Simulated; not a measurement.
Program: an electronic-structure code.

Input file:

```yaml
crystal:
  periodic: [false, false, false]
  atoms:
    - { symbol: B, position_ang: [-0.29725, -0.543087, -1.171503] }
    - { symbol: H, position_ang: [0.32811, 0.27691, -1.783153] }
    - { symbol: F, position_ang: [0.25675, -1.681956, -0.798825] }
    - { symbol: F, position_ang: [-1.585708, -0.378763, -0.935492] }
    - { symbol: H, position_ang: [0.826174, 1.239862, 0.684726] }
    - { symbol: "N", position_ang: [0.377809, 0.68188, 1.408785] }
    - { symbol: H, position_ang: [-0.627636, 0.679828, 1.24765] }
    - { symbol: H, position_ang: [0.721852, -0.274574, 1.347811] }
basis:
  gaussian: { orbitals: def2-SVP }
hamiltonian:
  xc: b3lyp
neb:
  order_check: false
  images: 7
  f_tol: 0.05
  max_iterations: 8
  initial_path: linear
  final_atoms:
    - { symbol: H, position_ang: [0.71850193, -0.33267915, 1.24917883] }
    - { symbol: H, position_ang: [-0.6710721, 0.65046314, 1.14566231] }
    - { symbol: "N", position_ang: [-0.18191144, -0.17183562, 0.81648386] }
    - { symbol: H, position_ang: [1.21106847, 1.63391531, -0.75029147] }
    - { symbol: F, position_ang: [-1.91695993, -0.80398239, -0.68323943] }
    - { symbol: F, position_ang: [-0.05892417, -2.11868609, -0.54496719] }
    - { symbol: H, position_ang: [1.62122297, 2.17856908, -1.09057715] }
    - { symbol: B, position_ang: [-0.72182473, -1.03566428, -0.14225078] }
```

Run as:

```bash
$ dft run input.yaml --threads 2 --pin off --max-ram 3072MiB --backend cpu --events-out ev --progress --plain --runs-dir out
```

**Question.** Does this input run?

**Answer.** The input was rejected before any iteration.

```
Error: 6 input errors — fix all and re-run
  1. invalid value for `neb.final_atoms`: atom 0 is H but atom 0 of crystal.atoms is B — the final endpoint must list the same atoms in the same order
  2. invalid value for `neb.final_atoms`: atom 2 is N but atom 2 of crystal.atoms is F — the final endpoint must list the same atoms in the same order
  3. invalid value for `neb.final_atoms`: atom 3 is H but atom 3 of crystal.atoms is F — the final endpoint must list the same atoms in the same order
  4. invalid value for `neb.final_atoms`: atom 4 is F but atom 4 of crystal.atoms is H — the final endpoint must list the same atoms in the same order
  5. invalid value for `neb.final_atoms`: atom 5 is F but atom 5 of crystal.atoms is N — the final endpoint must list the same atoms in the same order
  6. invalid value for `neb.final_atoms`: atom 7 is B but atom 7 of crystal.atoms is H — the final endpoint must list the same atoms in the same order
```

Time and hardware: the B3LYP/def2-SVP path search behind this (8 atoms in its input) lasted 0.02 s of wall time on 2 threads of Arm Neoverse V2. The host was shared, so the time is rough. The program was a development build.
